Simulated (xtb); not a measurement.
C$_{7}$H$_{15}$, charge +1, singlet, from a rough starting geometry (a state made from the parent by changing its charge); GFN2-xTB (xtb).

Here is a job for xtb.
```
$ xtb mol.xyz --gfn 2 --chrg 1 --opt vtight --json

# file mol.xyz
22

C      3.05898726    -0.71243747     0.92014972
C      2.29062190    -0.18334469    -0.27901626
C      1.25334710     0.84601355     0.06312294
C      0.14609455     1.09896447    -0.72606609
C     -0.83112641     0.12193448     0.11936387
C     -2.15872105     0.24769080    -0.58227520
C     -3.21473380    -0.56482148     0.18526181
H      2.44485365    -1.40307189     1.51704352
H      3.54518926     0.09465593     1.50135602
H      3.89067756    -1.36029663     0.58070310
H      1.95340782    -0.92052431    -0.87096605
H      2.99401585     0.35504248    -0.85926759
H      1.43851975     1.39217019     0.93825382
H     -0.23135258     2.08028484    -0.74902687
H      0.21080638     0.60002262    -1.81726614
H     -0.93603388     0.55286289     1.10082907
H     -0.52731197    -0.87917712     0.10601693
H     -2.55232686     1.24167412    -0.61332678
H     -2.16403158    -0.15326225    -1.61439203
H     -3.35417246    -0.19300859     1.15690150
H     -4.23833638    -0.47540555    -0.26910204
H     -2.95537307    -1.61916644     0.21456733
```

It wrote (shortened):

```
   ID    Z sym.   atoms
    1    6 C      1-7
    2    1 H      8-22

           -------------------------------------------------
          |                Calculation Setup                |
           -------------------------------------------------

           -------------------------------------------------
          |                 G F N 2 - x T B                 |
           -------------------------------------------------

          ...................................................
          :                      SETUP                      :
          :.................................................:
          :  # basis functions                  43          :
          :  # atomic orbitals                  43          :
          :  # shells                           29          :
          :  # electrons                        42          :
          :  max. iterations                   250          :
          :  Hamiltonian                  GFN2-xTB          :
          :  restarted?                      false          :
          :  GBSA solvation                  false          :
          :  PC potential                    false          :
          :  electronic temp.          300.0000000     K    :
          :  accuracy                    1.0000000          :
          :  -> integral cutoff          0.2500000E+02      :
          :  -> integral neglect         0.1000000E-07      :
          :  -> SCF convergence          0.1000000E-05 Eh   :
          :  -> wf. convergence          0.1000000E-03 e    :
          :  Broyden damping             0.4000000          :
          :  net charge                          1          :
          :  unpaired electrons                  0          :
          ...................................................

 iter      E             dE          RMSdq      gap      omega  full diag
   1    -22.4043373 -0.224043E+02  0.353E+00    4.15       0.0  T
   2    -22.4877249 -0.833876E-01  0.194E+00    1.55       1.0  T
   3    -22.4967641 -0.903922E-02  0.141E+00    2.62       1.0  T
   4    -22.5109036 -0.141395E-01  0.348E-01    1.74       1.0  T
   5    -22.5125709 -0.166735E-02  0.921E-02    1.90       1.0  T
   6    -22.5126273 -0.563524E-04  0.480E-02    1.89       1.0  T
   7    -22.5126300 -0.272927E-05  0.991E-03    1.90       2.2  T
   8    -22.5126307 -0.716686E-06  0.228E-03    1.90       9.3  T
   9    -22.5126307 -0.169383E-07  0.515E-04    1.90      41.4  T
[...]
 * total energy  :   -22.1572277 Eh     change       -0.3101681E-06 Eh
 * total energy  :   -22.1572279 Eh     change       -0.2375948E-06 Eh
 * total energy  :   -22.1572281 Eh     change       -0.2177705E-06 Eh
 * total energy  :   -22.1572283 Eh     change       -0.1888771E-06 Eh
 * total energy  :   -22.1572285 Eh     change       -0.2057682E-06 Eh
 * total energy  :   -22.1572288 Eh     change       -0.2938500E-06 Eh
 * total energy  :   -22.1572292 Eh     change       -0.3584579E-06 Eh
 * total energy  :   -22.1572295 Eh     change       -0.3312584E-06 Eh
 * total energy  :   -22.1572298 Eh     change       -0.2794239E-06 Eh
 * total energy  :   -22.1572301 Eh     change       -0.2693040E-06 Eh
 * total energy  :   -22.1572303 Eh     change       -0.2517423E-06 Eh
 * total energy  :   -22.1572303 Eh     change       -0.1821334E-08 Eh
   *** GEOMETRY OPTIMIZATION CONVERGED AFTER 44 ITERATIONS ***
         :: total energy             -22.157230312069 Eh    ::
[...]
                             8 H    0.973
     2   6 C    3.980 --     3 C    1.203     1 C    0.989    11 H    0.936
                            12 H    0.798
     3   6 C    3.822 --     4 C    1.210     2 C    1.203    13 H    0.952
                             5 C    0.185    12 H    0.104
     4   6 C    3.973 --     3 C    1.210    15 H    0.957    14 H    0.946
                             5 C    0.798
     5   6 C    3.948 --    17 H    0.975    16 H    0.967     6 C    0.947
                             4 C    0.798     3 C    0.185
     6   6 C    3.967 --     7 C    0.999    18 H    0.975    19 H    0.974
                             5 C    0.947
     7   6 C    3.978 --     6 C    0.999    20 H    0.984    22 H    0.984
                            21 H    0.954
     8   1 H    0.993 --     1 C    0.973
     9   1 H    0.994 --     1 C    0.981
    10   1 H    0.992 --     1 C    0.981
    11   1 H    0.986 --     2 C    0.936
    12   1 H    0.953 --     2 C    0.798     3 C    0.104
    13   1 H    0.984 --     3 C    0.952
    14   1 H    0.987 --     4 C    0.946
    15   1 H    0.989 --     4 C    0.957
    16   1 H    0.993 --     5 C    0.967
    17   1 H    0.994 --     5 C    0.975
    18   1 H    0.995 --     6 C    0.975
    19   1 H    0.995 --     6 C    0.974
    20   1 H    0.996 --     7 C    0.984
    21   1 H    0.969 --     7 C    0.954
    22   1 H    0.996 --     7 C    0.984
 ---------------------------------------------------------------------------

Topologies differ in total number of bonds
Writing topology from bond orders to xtbtopo.mol

molecular dipole:
                 x           y           z       tot (Debye)
 q only:        1.163       0.527      -0.330
   full:        1.273       0.625      -0.337       3.704
molecular quadrupole (traceless):
                xx          xy          yy          xz          yz          zz
 q only:       15.139       0.219      -7.290       0.669      -1.312      -7.849
  q+dip:       13.158      -0.050      -6.126       0.304       0.795      -7.032
   full:       13.836       0.791      -6.451      -0.065      -0.372      -7.386

optimized geometry written to: xtbopt.xyz

           -------------------------------------------------
          | TOTAL ENERGY              -22.157230312069 Eh   |
          | GRADIENT NORM               0.000028486026 Eh/α |
          | HOMO-LUMO GAP               1.743219336780 eV   |
           -------------------------------------------------
```
